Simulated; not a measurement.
Isolated molecules relaxed with PBE0-D4/def2-TZVP; ΔE leaves out vibrations. CBS: MP2 limit from def2 TZ/QZ plus the TZ coupled-cluster correction, frozen cores. This one scheme is used for every species. DFT in def2-TZVPP. One conformer a species, not always the lowest.

Consider the formal exchange of groups at the Si–N bond: `N[SiH2]N` + `FC[SiH3]` → `N[SiH2]C(F)[SiH3]` + NH₃.

`N[SiH2]N`:

```xyz
9

N    -0.301   -1.035   -0.984
Si   -0.451    0.078    0.307
N     1.035    0.907    0.485
H    -0.056   -0.735   -1.913
H    -0.837   -1.886   -0.989
H    -0.896   -0.772    1.450
H    -1.446    1.179    0.143
H     1.056    1.848    0.840
H     1.895    0.416    0.661
```

`FC[SiH3]`:

Z-matrix (Å, degrees):
```
C
Si 1 1.895
F 1 1.391 2 110.4
H 1 1.095 2 111.2 3 120.0
H 1 1.095 2 111.2 3 -120.0
H 2 1.484 1 110.0 3 60.5
H 2 1.484 1 110.0 3 -60.5
H 2 1.488 1 107.8 3 180.0
```

`N[SiH2]C(F)[SiH3]`:

Cartesian coordinates in Å:
```
N -1.057 -1.416 1.206
Si 0.441 -1.245 0.396
C 0.942 0.528 -0.058
F 1.159 1.253 1.134
Si -0.299 1.475 -1.124
H -1.930 -1.293 0.719
H -1.141 -1.157 2.175
H 0.374 -1.988 -0.892
H 1.500 -1.783 1.286
H 1.900 0.485 -0.597
H -1.622 1.531 -0.449
H 0.176 2.859 -1.379
H -0.443 0.752 -2.417
```

NH₃:

Z-matrix (Å, degrees):
```
N
H 1 1.013
H 1 1.013 2 107.1
H 1 1.013 2 107.1 3 -114.5
```

**Question.** Is it downhill or uphill in electronic energy at CCSD(T)/CBS, and by how much? (An estimate is asked.)

**Answer.** The program gave: Uphill: ΔE = +15.9 kcal/mol.

**Question.** What do these levels give: r2SCAN-D4, PBE, HF/def2-TZVPP, HF/def2-QZVPP, HF/CBS(def2), MP2/CBS(def2)? (Estimate.)

**Answer.** The program gave: r2SCAN-D4 15.5, PBE 14.8, HF/def2-TZVPP 20.9, HF/def2-QZVPP 21.1, HF/CBS(def2) 21.2, MP2/CBS(def2) 16.6 kcal/mol.

Largest T1 diagnostic among the species: 0.012.

From PBE to PBE0 (25 % exact exchange), in def2-TZVPP and without D4, ΔE moves by +1.2 kcal/mol. The D4 term adds −2.1 kcal/mol with B3LYP and −1.2 kcal/mol with PBE0; it sums over pairs of atoms, weighted by their polarisabilities, and B3LYP, whose exchange is more repulsive, gets the larger term. In def2-TZVPP, CCSD(T) changes the Hartree–Fock value by −5.0 kcal/mol (the triples alone add −0.8 kcal/mol) and MP2 changes it by −4.3 kcal/mol.

B3LYP here is the variant with VWN-RPA as its local correlation; programs differ in this.

Wall times of runs on species here (4 to 13 atoms): PBE0-D4/def2-TZVPP single point (4 runs), 0.46 to 4.1 s each on 2 to 4 threads; r2SCAN-D4/def2-TZVPP single point (4 runs), 1.4 to 6.5 s each on 2 to 4 threads; CCSD(T)/def2-QZVPP single point (2 runs), 10 to 12 s each on 2 threads, plus one NVIDIA H100 GPU for one of the runs; PBE0-D4/def2-TZVP relaxation (4 runs), 2.4 to 75 s each on 2 to 4 threads; MP2/def2-QZVPP single point (2 runs), 10 to 31 s each on 2 to 4 threads; PBE0-D4/def2-TZVP vibrational analysis (3 runs), 7.5 to 55 s each on 2 threads. They ran on various AMD EPYC and Arm Neoverse processors. The hosts and some GPUs were shared, so the times are rough. The program was a development build.
